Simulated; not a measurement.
Problem. These are the eigenvalues of the occupied orbitals of an atom or ion with whole-number occupations (Ry). All-electron calculation, Dirac Kohn-Sham, PBEsol, spin-unpolarised, spherical densities, point nucleus. Program: a radial shooting solver on a logarithmic mesh with Libxc functionals.

| orbital | eigenvalue |
|---|---|
| 1s1/2 | -6988.858 |
| 2s1/2 | -1381.189 |
| 2p1/2 | -1333.309 |
| 2p3/2 | -1152.775 |
| 3s1/2 | -443.3645 |
| 3p1/2 | -422.1450 |
| 3p3/2 | -380.6728 |
| 3d3/2 | -346.6625 |
| 3d5/2 | -337.8633 |
| 4s1/2 | -197.6626 |
| 4p1/2 | -188.3508 |
| 4p3/2 | -175.3718 |
| 4d3/2 | -160.6973 |
| 4d5/2 | -157.9848 |

Which element is it, and in what charge state? The configuration may be excited. Open shells, if any, are shared by 2j + 1.

Solution. Z = 84, polonium, charge +43: Po43+ in [Kr] 4d5. The list shows which subshells hold electrons but not how many an open one holds; the 1s level, -3494.4 hartree, gives Z - s = 83.6 by -(Z - s)^2/2, which with screening and relativity narrows Z to a few neighbours, and the depths of the outer levels then fix element, charge and occupations together.

The calculation behind this took 0.15 s of wall time on one thread (processor not recorded).
